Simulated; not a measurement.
The numbers below are computed, except where a source is named.
All-electron atom: Fm LXXXIX in [Ne] 3s2. Code: a radial shooting solver on a logarithmic mesh with Libxc functionals. Model: Dirac Kohn-Sham, OLYP, spin-unpolarised, spherical densities, point nucleus.

Unscreened Slater integrals over Kohn-Sham orbitals (cm^-1). Large and small components are both included.

integral           value
F0(3s1/2,3s1/2)  1640300
F0(3s1/2,2p3/2)  2121200
G1(3s1/2,2p3/2)   226860
F0(3s1/2,2p1/2)  2231900
G1(3s1/2,2p1/2)   230220
F0(3s1/2,2s1/2)  2144900
G0(3s1/2,2s1/2)   228500
F0(2p3/2,2p3/2)  3998500
F2(2p3/2,2p3/2)  1897000
F0(2p3/2,2p1/2)  4456600
G2(2p3/2,2p1/2)  1758100
F0(2p3/2,2s1/2)  4012700
G1(2p3/2,2s1/2)  2278600
F0(2p1/2,2p1/2)  5194200
F0(2p1/2,2s1/2)  4507900
G1(2p1/2,2s1/2)  2148900
F0(2s1/2,2s1/2)  4109300

Cost: the calculation behind this needed 0.04 s on one thread (processor not recorded).
